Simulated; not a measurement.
Consider the redistribution: `FB1B[SiH2]1` + `C[Si](Cl)(Cl)C#N` → `CB1B[SiH2]1` + `N#C[Si](F)(Cl)Cl`.

Program: an electronic-structure code. Geometries: PBE0-D4/def2-TZVP. ΔE: electronic, gas phase. CCSD(T)/CBS is the MP2 limit (def2-TZVPP, def2-QZVPP) plus CCSD(T) − MP2 in def2-TZVPP, frozen cores. DFT in def2-TZVPP. B3LYP here is the variant with VWN-RPA as its local correlation; programs differ in this. HSE06 is defined as in plane-wave codes.

```tsv
level	ΔE (kcal/mol)	difference from CCSD(T)/CBS
LDA (SPW92)	0.7	1.8
PBE-D4	1.2	2.3
revPBE-D4	1.5	2.6
B97M-V	-0.8	0.3
PBE0-D4	0.8	1.9
B3LYP-D4	0.7	1.8
r2SCANh-D4	-0.3	0.8
r2SCAN0-D4	-0.2	0.9
BHLYP-D4	0.2	1.3
CAM-B3LYP-D4	0.4	1.5
ωB97X-V	0.5	1.6
ωB97M-V	0.4	1.5
B2PLYP	-0.4	0.7
PBE-QIDH	-0.2	0.9
PBE	0.8	1.9
revPBE	1.0	2.1
BLYP	0.5	1.6
r2SCAN	-0.4	0.7
PBE0	0.4	1.5
B3LYP	0.1	1.2
r2SCANh	-0.4	0.7
r2SCAN0	-0.4	0.7
HSE06	0.5	1.6
BHLYP	-0.3	0.8
CAM-B3LYP	0.0	1.1
LC-ωPBE	0.6	1.7
RPA@PBE/def2-TZVPP	-0.1	1.0
HF/def2-SVP	4.8	5.9
CCSD/def2-SVP	4.6	5.7
CCSD(T)/def2-SVP	4.6	5.7
HF/def2-TZVPP	0.1	1.2
SCS-MP2/def2-TZVPP	-0.8	0.3
CCSD/def2-TZVPP	-0.5	0.6
CCSD(T)/def2-TZVPP	-0.5	0.6
HF/def2-QZVPP	-0.2	0.9
MP2/def2-QZVPP	-1.3	-0.2
SCS-MP2/def2-QZVPP	-1.2	-0.1
HF/CBS(def2)	-0.2	0.9
MP2/CBS(def2)	-1.4	-0.3
CCSD/CBS(def2)	-1.1	0.0
CCSD(T)/CBS	-1.1	0
```

(1) What do rigid-rotor, harmonic-oscillator terms from PBE0-D4/def2-TZVP frequencies (298.15 K, 1 bar) make of the CCSD(T)/CBS value? (An estimate is asked.)

Largest T1 diagnostic among the species: 0.016.

Answers

(1) Computed: ΔZPE = -0.4 kcal/mol, ΔH = -1.4 kcal/mol, ΔS = 6 J/(mol·K), ΔG = -1.9 kcal/mol.

From BLYP to BHLYP (50 % exact exchange), in def2-TZVPP and without D4, ΔE moves by −0.8 kcal/mol. At CCSD(T), def2-SVP lies +5.7 kcal/mol from the extrapolated value and def2-TZVPP +0.6 kcal/mol. Leaving LDA and LC-ωPBE aside and taking each functional with its dispersion term where it has one, the values spread over 2.3 kcal/mol, from B97M-V to revPBE-D4.

CCSD(T)/CBS has its own doubt, a few kJ/mol and more with outer-core shells, so smaller differences from it don't rank the levels.

Wall times of runs on species here (6 to 10 atoms): revPBE-D4/def2-TZVPP single point (4 runs), 1.4 to 2.9 s each on 2 to 4 threads; LC-wPBE/def2-TZVPP single point (3 runs), 2.3 to 3.9 s each on 2 threads; B97M-V/def2-TZVPP single point (4 runs), 4.1 to 12 s each on 2 to 4 threads; PBE0-D4/def2-TZVP vibrational analysis (4 runs), 68 s to 2 min each on 2 to 4 threads, plus one NVIDIA H100 GPU for one of the runs. They ran on various AMD EPYC and Arm Neoverse processors (where recorded). Some hosts and some GPUs were shared, so the times are rough. The program was a development build.
